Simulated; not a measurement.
Results at the PBE0-D4/def2-TZVP geometry: LUMO energy (PBE0/def2-TZVPP) -0.67 eV; HOMO–LUMO gap (B3LYP/def2-TZVPP) 7.64 eV; LUMO energy (PBE/def2-TZVPP) -1.67 eV.

Each molecule was computed in one conformer, which needn't be the lowest.

**Question.** Which molecule gave them?
A. `BOC(O)O`
B. `C=NC(F)O[SiH3]`
C. `NC(N)O`
D. `N[Si@@H]1S[C@@H]1F`

**Answer.** A. The others give `N[Si@@H]1S[C@@H]1F`: 0.10, 6.67, -0.77; `C=NC(F)O[SiH3]`: -1.24, 6.54, -2.35; `NC(N)O`: 0.81, 7.32, -0.03.

B3LYP here is the variant with VWN-RPA as its local correlation; programs differ in this.

Wall time of a run on species here: PBE0-D4/def2-TZVP vibrational analysis, 78 s. It ran on 2 threads of AMD EPYC 9B14. Shared host; development build.
